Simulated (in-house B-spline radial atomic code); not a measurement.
## Ionising Lr8+ with different functionals

Computed with a B-spline radial code for spherical atoms: four-component Dirac-Coulomb Hamiltonian, Fermi nucleus of rms radius 5.94651 fm, spin-restricted, spherical fractional occupations for the functionals. The ionisation energy is the difference of two self-consistent energies, [Rn] 5f9 → [Rn] 5f8, without Breit or QED terms; ε is the level of the shell that loses the electron (mean over j). The electron is taken from both j subshells in proportion to 2j + 1, so the result is a j average, not the step between ground levels.

Hybrids are left out here: with spherical fractional occupations of an open shell their exact exchange keeps a self-interaction that integer-occupation calculations don't have.

```json
{"method": "LDA VWN5", "rung": "LDA", "ΔSCF (eV)": "147.67", "-ε(5f) (eV)": "136.37"}
{"method": "relativistic LDA", "rung": "LDA", "ΔSCF (eV)": "147.95", "-ε(5f) (eV)": "136.64"}
{"method": "LDA PW92", "rung": "LDA", "ΔSCF (eV)": "?", "-ε(5f) (eV)": "?"}
{"method": "LDA exchange-only", "rung": "LDA", "ΔSCF (eV)": "145.54", "-ε(5f) (eV)": "134.26"}
{"method": "PBE", "rung": "GGA", "ΔSCF (eV)": "147.42", "-ε(5f) (eV)": "136.12"}
{"method": "PBEsol", "rung": "GGA", "ΔSCF (eV)": "147.45", "-ε(5f) (eV)": "136.15"}
{"method": "BLYP", "rung": "GGA", "ΔSCF (eV)": "147.06", "-ε(5f) (eV)": "135.77"}
{"method": "RPBE", "rung": "GGA", "ΔSCF (eV)": "147.39", "-ε(5f) (eV)": "136.08"}
{"method": "PW91", "rung": "GGA", "ΔSCF (eV)": "147.50", "-ε(5f) (eV)": "136.20"}
{"method": "BP86", "rung": "GGA", "ΔSCF (eV)": "147.50", "-ε(5f) (eV)": "136.20"}
{"method": "AM05", "rung": "GGA", "ΔSCF (eV)": "147.50", "-ε(5f) (eV)": "136.20"}
{"method": "OLYP", "rung": "GGA", "ΔSCF (eV)": "?", "-ε(5f) (eV)": "?"}
```

What does LDA PW92 give?

ΔSCF 147.66 eV, and -ε(5f) = 136.36 eV.

What does OLYP give?

ΔSCF 148.27 eV, and -ε(5f) = 136.93 eV.

How do they compare with the NIST value?

NIST lists 143 eV ± 2.2 (tabulated theory, ground level to ground level). Errors run from +2.54 to +5.27 eV. The correlated functionals all miss on the same side by more than they spread, so the cause is common to them (Breit-QED terms, spin polarisation, the choice among j levels, multiplet and fine-structure energies, or a listed next ion that isn't the cheapest removal here) and closeness doesn't rank the functionals.

Run times: 12 timed runs behind this took 2.6 to 3.8 s of wall time each (median 2.7 s), on one thread (processor not recorded).
